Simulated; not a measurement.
Fractional charge and spin in the 6s shell of nobelium: the spin-up occupation runs from 0 to 1 and the spin-down occupation from 0 to 1; the fullest corner is No3+, [Xe] 4f14 5d10 5f(up 6.5, down 6.5) 6p6 6s(up 1, down 1). All-electron calculation, scalar-relativistic Kohn-Sham, BLYP, spin-polarised, spherical densities, point nucleus. Program: a radial shooting solver on a logarithmic mesh with Libxc functionals. Energy (eV) above the fullest corner. The planes named below are the two flat planes that join the four corners, with an edge along up + down = one added electron.

down \ up,0,0.5,1
0,220.423,159.120,101.871
0.5,159.120,102.072,48.995
1,101.871,48.995,0.000

Corners above the fullest one (they belong to No4+ and the next ion): (up 1, down 0) 101.87 eV, (up 0, down 1) 101.87 eV, (up 0, down 0) 220.42 eV. With half an added electron in each spin the energy lies 0.201 eV from the planes, and with half an added electron in spin up alone -2.027 eV. The planes are only a guide here: the flat-plane condition holds for ground states with one frontier orbital, while this shell lies below other occupied shells, so the corners above the fullest one are inner-hole states and not the ground states of those ions.

Run times: 6 timed runs behind this needed 0.34 to 0.37 s of wall time each (median 0.36 s), on one thread (processor not recorded).
